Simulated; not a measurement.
Mc, 115 electrons, occupied as [Rn] 5f14 6d9 7s2 7p4 (a chosen configuration; the ground configuration is not known). Method: scalar-relativistic Kohn-Sham, r2SCAN, spin-polarised, spherical densities, finite nucleus; open shells are filled with parallel spins first (spin-orbit coupling, left out, can overturn this in heavy ions); meta-GGA in the generalised Kohn-Sham scheme; Fermi nuclear charge, rms radius 6.1 fm (estimated from 0.836 A^(1/3) + 0.57 fm); computed with a radial shooting solver on a logarithmic mesh with Libxc functionals.

Unscreened Slater integrals over Kohn-Sham orbitals (eV). They are taken over the spin-up orbitals.

integral    value
F0(7p,7p)  8.1256
F2(7p,7p)  4.3895
F0(7p,7s)  9.4220
G1(7p,7s)  4.5559
F0(7p,6d)  9.9887
F2(7p,6d)  3.3566
G1(7p,6d)  1.4020
G3(7p,6d)  1.1434
F0(7s,7s)  12.089
F0(7s,6d)  13.702
G2(7s,6d)  4.4769
F0(6d,6d)  16.970
F2(6d,6d)  9.1021
F4(6d,6d)  6.1579

Derived for the open shells (J is the average intra-shell exchange parameter used in DFT+U). 6d: Racah B = F2/49 - 5 F4/441 = 0.1159 eV, C = 35 F4/441 = 0.4887 eV, C/B = 4.22, F4/F2 = 0.677, J = (F2 + F4)/14 = 1.090 eV. 7p: J = F2/5 = 0.8779 eV.

The calculation behind this took 0.34 s on one thread of Arm Neoverse V2. The host was shared with other jobs, which can slow a run.
